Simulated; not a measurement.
Species: Ca+. Configuration: [Ar] 4s1. Calculated with a radial shooting solver on a logarithmic mesh with Libxc functionals: Dirac Kohn-Sham, BLYP, spin-unpolarised, spherical densities, point nucleus; speed of light set to 1370.36 atomic units (10 times the physical value, a model run).

Normalised radial functions P(r) = r R(r) (large component), r in bohr:

```
   r/bohr * 3p1/2, o 3p3/2 (the largest magnitude, 0.925, reaches the edge; | marks zero, & curves that meet)
 0.005608                             &
 0.007361                             &
 0.009585                             &
  0.01258                             &
  0.01638                             |&
   0.0215                             |&
    0.028                             |&
  0.03675                             | &
  0.04786                             |   &
  0.06282                             |    &
   0.0818                             |      &
   0.1074                             |         &
   0.1398                             |           &
   0.1835                             |             &
   0.2389                             |            &
   0.3136                             |        &
   0.4084                             |&
   0.5361                   &         |
    0.698         &                   |
   0.9162  &                          |
    1.193  &                          |
    1.566        &                    |
    2.039                &            |
    2.676                       &     |
    3.485                           & |
    4.574                             &
    5.957                             &
    7.819                             &
    10.18                             &
```

3p1/2: eigenvalue -34.700 eV, 1 radial node at r = 0.420 bohr, <r> = 1.27 bohr, 90 % of the charge inside 1.96 bohr. 3p3/2: eigenvalue -34.697 eV, 1 radial node at r = 0.420 bohr, <r> = 1.27 bohr, 90 % of the charge inside 1.96 bohr.

Timing: the calculation behind this took 0.1 s of wall time on one thread of Arm Neoverse N1. The host was shared with other jobs.
